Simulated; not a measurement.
Final energies of [CdCl]+ ([Cl][Cd+]) in kcal/mol relative to the state "singlet", each level at its own relaxed geometry (unnamed code in def2-TZVP with def2 ECPs; correlated levels with the program's default frozen cores; open shells unrestricted; singlets unrestricted at PBE, unrestricted at r2SCAN, unrestricted at B3LYP (VWN5), unrestricted at PBE0, unrestricted at CCSD(T)). These are local relaxations, not a global search.

The multiplicity alone is fixed; the levels may sit in different spatial states of the open shells.

CCSD(T) started from a stationary point reached with PBE0/def2-TZVP with def2 ECPs, and so inherits that basin.

The structure taken as zero, at frozen-core CCSD(T)/def2-TZVP with def2 ECPs:

```xyz
2

Cd    -0.6610    -0.6540    -0.6290
Cl     0.6610     0.6540     0.6290
```
Charge +1, spin multiplicity 1.

```json
[
 {"state": "singlet", "ends at CCSD(T) as": "bonds of the start (C∞v)", "PBE": "0.0", "r2SCAN": "0.0", "B3LYP (VWN5)": "0.0", "PBE0": "0.0", "CCSD(T)": "0.0"},
 {"state": "triplet", "ends at CCSD(T) as": "bonds of the start (C∞v)", "PBE": "38.2", "r2SCAN": "36.5", "B3LYP (VWN5)": "33.3", "PBE0": "36.3", "CCSD(T)": "37.7"}
]
```

Frozen orbitals beyond the core potentials: 5. Spin–orbit coupling is left out, which matters for heavy atoms.
